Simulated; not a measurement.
Correlation energies from several functionals, in hartree. Species: Cu+ [Ar] 3d10; Cn [Rn] 5f14 6d10 7s2; No [Rn] 5f14 7s2; H 1s1. Calculated with a radial shooting solver on a logarithmic mesh with Libxc functionals: non-relativistic Kohn-Sham, exchange-only LDA, spin-polarised, spherical densities, point nucleus. Every spin shell is full or empty, so the densities are truly spherical. Functionals are evaluated on that one density, not self-consistently.

PW92: Cu+ -2.5112; Cn -12.201; No -10.970; H -0.021565
VWN5: Cu+ -2.5232; Cn -12.248; No -11.012; H -0.021526
PZ: Cu+ -2.5066; Cn -12.219; No -10.984; H -0.021704
LYP: Cu+ -1.3492; Cn -6.2563; No -5.6494; H 0
PW91: Cu+ -1.4370; Cn -7.9206; No -7.0680; H -0.0062563
OP (B88): Cu+ -1.3048; Cn -6.1727; No -5.5637; H 0
TPSS: Cu+ -1.3262; Cn -7.4112; No -6.6078; H 0
SCAN: Cu+ -1.3398; Cn -7.4754; No -6.6880; H 0
B95: Cu+ -1.5826; Cn -9.2830; No -8.2676; H 0

Time and hardware: 4 timed runs behind this took 0.1 to 0.54 s of wall time each, on one thread (processor not recorded).
